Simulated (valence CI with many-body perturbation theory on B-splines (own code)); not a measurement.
**E1 line list for Og37+**

Method: valence CI with perturbative core correlation (CI+MBPT): three valence electrons over a frozen Dirac-Fock core [Xe] 4f14 5d10, radial functions for each j: 8 s, 8 p, 9 d, 9 f, 6 g, 3 h, 2 i, with the one-electron correlation potential Σ1, the two-electron term Σ2, the three-electron term Σ3, Breit, model QED; selected CI, second order for the rest (own B-spline code, finite nucleus).

The last digits are not significant, and no measured levels were compared; by estimate large intervals hold to a few tenths of a per cent, small ones and those within an open d or f shell to about a per cent. The start configuration was taken from a lighter ion of the sequence.

Lines 1 to 50 of 194 in falling wavelength, among levels below 61.974 eV, chosen from the strongest by gf and those to the six lowest levels. Wavelengths and rates use the calculated energies. Electric multipoles are in the length gauge, E1 and E2 with the static RPA response of the core. Weak lines are less certain than strong ones. Lines between different terms over intervals too small for the method are left out, as are lines whose strength nearly cancels. The highest levels of a list are the least certain.

Levels are named by their leading jj configuration (3d3/2^4 stands for four electrons in 3d with j = 3/2), which in mixed levels can hold well under half, so a name can repeat and another be missing. Letters in brackets count levels of one name in rising energy.

| λ vac (nm) | Upper | Lower | A (s⁻¹) | S (a.u.) |
| --- | --- | --- | --- | --- |
| 310.3 | (5f5/2 5f7/2 6s) J=9/2 [b] | (5f7/2^3) J=9/2 | 4.49e+02 | 6.62e-05 |
| 305.0 | (5f7/2^3) J=7/2 | (5f5/2 5f7/2 6s) J=9/2 [b] | 5.33e+02 | 5.97e-05 |
| 278.7 | (5f5/2 5f7/2^2) J=7/2 [c] | (5f5/2^2 6s) J=9/2 | 3.49e+03 | 2.99e-04 |
| 237.6 | (5f5/2 5f7/2 6s) J=13/2 | (5f7/2^3) J=11/2 | 2.26e+03 | 2.09e-04 |
| 218.2 | (5f5/2 5f7/2 6s) J=7/2 [b] | (5f5/2 5f7/2^2) J=5/2 [c] | 1.55e+03 | 6.35e-05 |
| 212.6 | (5f5/2 5f7/2^2) J=7/2 [c] | (5f5/2^2 6s) J=7/2 | 1.19e+03 | 4.51e-05 |
| 203.1 | (5f5/2 5f7/2 6s) J=11/2 [b] | (5f7/2^3) J=11/2 | 1.15e+03 | 5.70e-05 |
| 176.3 | (5f5/2 5f7/2 6s) J=3/2 [b] | (5f7/2^3) J=3/2 | 4.58e+03 | 4.96e-05 |
| 161.0 | (5f5/2 5f7/2 6s) J=9/2 [a] | (5f5/2 5f7/2^2) J=7/2 [c] | 2.09e+03 | 4.30e-05 |
| 135.6 | (5f5/2^2 6s) J=1/2 | (5f5/2 5f7/2^2) J=1/2 | 3.05e+04 | 7.51e-05 |
| 110.0 | (5f5/2 5f7/2 6s) J=7/2 [b] | (5f5/2 5f7/2^2) J=9/2 [c] | 1.29e+04 | 6.78e-05 |
| 105.7 | (5f5/2^2 6s) J=9/2 | (5f5/2^2 5f7/2) J=9/2 [b] | 4.78e+03 | 2.79e-05 |
| 103.3 | (5f7/2^2 6s) J=7/2 | (5f7/2^3) J=5/2 | 1.45e+04 | 6.31e-05 |
| 102.8 | (5f5/2 5f7/2 6s) J=9/2 [b] | (5f5/2 5f7/2^2) J=7/2 [b] | 5.52e+03 | 2.97e-05 |
| 102.4 | (5f7/2^2 6s) J=5/2 | (5f7/2^3) J=7/2 | 1.34e+04 | 4.25e-05 |
| 102.4 | (5f5/2 5f7/2 6s) J=5/2 [a] | (5f5/2 5f7/2^2) J=7/2 [b] | 9.60e+03 | 3.05e-05 |
| 97.14 | (5f5/2 5f7/2 6s) J=11/2 [a] | (5f5/2 5f7/2^2) J=11/2 [b] | 4.29e+03 | 2.33e-05 |
| 97.12 | (5f5/2 5f7/2 6s) J=7/2 [b] | (5f5/2 5f7/2^2) J=7/2 [b] | 9.36e+03 | 3.38e-05 |
| 94.87 | (5f5/2 5f7/2 6s) J=9/2 [a] | (5f5/2 5f7/2^2) J=11/2 [b] | 1.90e+04 | 8.01e-05 |
| 94.09 | (5f5/2^2 6s) J=9/2 | (5f5/2^2 5f7/2) J=11/2 [b] | 6.91e+03 | 2.84e-05 |
| 89.90 | (5f5/2 5f7/2 6s) J=5/2 [a] | (5f5/2 5f7/2^2) J=3/2 [b] | 1.53e+04 | 3.30e-05 |
| 88.43 | (5f5/2 5f7/2 6s) J=11/2 [b] | (5f5/2 5f7/2^2) J=9/2 [c] | 1.64e+04 | 6.73e-05 |
| 84.69 | (5f5/2 5f7/2 6s) J=9/2 [b] | (5f5/2 5f7/2^2) J=11/2 [b] | 3.05e+04 | 9.15e-05 |
| 83.63 | (5f7/2^2 6s) J=13/2 | (5f7/2^3) J=11/2 | 1.07e+04 | 4.31e-05 |
| 83.37 | (5f5/2 5f7/2 6s) J=5/2 [b] | (5f5/2 5f7/2^2) J=7/2 [b] | 2.64e+04 | 4.53e-05 |
| 81.48 | (5f7/2^2 6s) J=9/2 | (5f7/2^3) J=11/2 | 7.45e+03 | 1.99e-05 |
| 81.32 | (5f5/2^2 6s) J=7/2 | (5f5/2^2 5f7/2) J=5/2 [a] | 2.75e+02 | 5.84e-07 |
| 79.48 | (5f5/2^2 6s) J=5/2 | (5f5/2^2 5f7/2) J=3/2 [b] | 2.45e+04 | 3.64e-05 |
| 78.64 | (5f5/2 5f7/2 6s) J=9/2 [b] | (5f5/2 5f7/2^2) J=9/2 [b] | 1.82e+04 | 4.37e-05 |
| 75.66 | (5f5/2 5f7/2 6s) J=7/2 [a] | (5f5/2 5f7/2^2) J=7/2 [a] | 1.04e+04 | 1.78e-05 |
| 75.25 | (5f5/2 5f7/2 6s) J=7/2 [b] | (5f5/2 5f7/2^2) J=9/2 [b] | 1.57e+04 | 2.64e-05 |
| 74.89 | (5f5/2 5f7/2 6s) J=5/2 [b] | (5f5/2 5f7/2^2) J=3/2 [b] | 2.85e+04 | 3.55e-05 |
| 74.85 | (5f7/2^2 6s) J=9/2 | (5f7/2^3) J=9/2 | 1.88e+04 | 3.89e-05 |
| 74.72 | (5f5/2^2 6s) J=7/2 | (5f5/2^2 5f7/2) J=9/2 [a] | 8.25e+03 | 1.36e-05 |
| 74.55 | (5f5/2 5f7/2 6s) J=9/2 [a] | (5f5/2 5f7/2^2) J=9/2 [a] | 7.27e+03 | 1.49e-05 |
| 74.55 | (5f7/2^2 6s) J=11/2 | (5f7/2^3) J=11/2 | 5.35e+04 | 1.31e-04 |
| 74.17 | (5f5/2^2 6s) J=5/2 | (5f5/2^2 5f7/2) J=7/2 [b] | 1.60e+04 | 1.94e-05 |
| 70.92 | (5f5/2 5f7/2 6s) J=9/2 [b] | (5f5/2 5f7/2^2) J=11/2 [a] | 8.54e+03 | 1.50e-05 |
| 70.57 | (5f5/2 5f7/2 6s) J=5/2 [a] | (5f5/2 5f7/2^2) J=7/2 [a] | 1.75e+04 | 1.82e-05 |
| 70.37 | (5f5/2 5f7/2 6s) J=3/2 [b] | (5f5/2 5f7/2^2) J=5/2 [b] | 4.17e+04 | 2.87e-05 |
| 69.95 | (5f5/2 5f7/2 6s) J=11/2 [b] | (5f5/2 5f7/2^2) J=13/2 [b] | 1.04e+05 | 2.11e-04 |
| 69.93 | (5f5/2^2 6s) J=3/2 | (5f5/2^2 5f7/2) J=5/2 [a] | 5.44e+03 | 3.68e-06 |
| 69.44 | (5f7/2^2 6s) J=13/2 | (5f7/2^3) J=15/2 | 1.53e+04 | 3.53e-05 |
| 68.97 | (5f5/2^2 6s) J=9/2 | (5f5/2^2 5f7/2) J=9/2 [a] | 3.34e+03 | 5.41e-06 |
| 68.51 | (5f5/2 5f7/2 6s) J=11/2 [b] | (5f5/2 5f7/2^2) J=11/2 [b] | 2.34e+04 | 4.46e-05 |
| 68.48 | (5f7/2^2 6s) J=7/2 | (5f7/2^3) J=9/2 | 1.05e+05 | 1.34e-04 |
| 68.23 | (5f5/2 5f7/2 6s) J=9/2 [a] | (5f5/2^2 5f7/2) J=7/2 [c] | 1.38e+04 | 2.16e-05 |
| 68.12 | (5f5/2 5f7/2 6s) J=9/2 [b] | (5f5/2 5f7/2^2) J=9/2 [a] | 1.53e+04 | 2.39e-05 |
| 66.70 | (5f5/2 5f7/2 6s) J=3/2 [a] | (5f5/2 5f7/2^2) J=5/2 [a] | 2.23e+04 | 1.31e-05 |
| 66.56 | (5f5/2^2 6s) J=5/2 | (5f5/2^2 5f7/2) J=3/2 [a] | 1.57e+04 | 1.37e-05 |

The run behind this needed 2.8 min of wall time on one thread of Intel Xeon Platinum 8488C (Sapphire Rapids). The host was shared, so the time is rough.
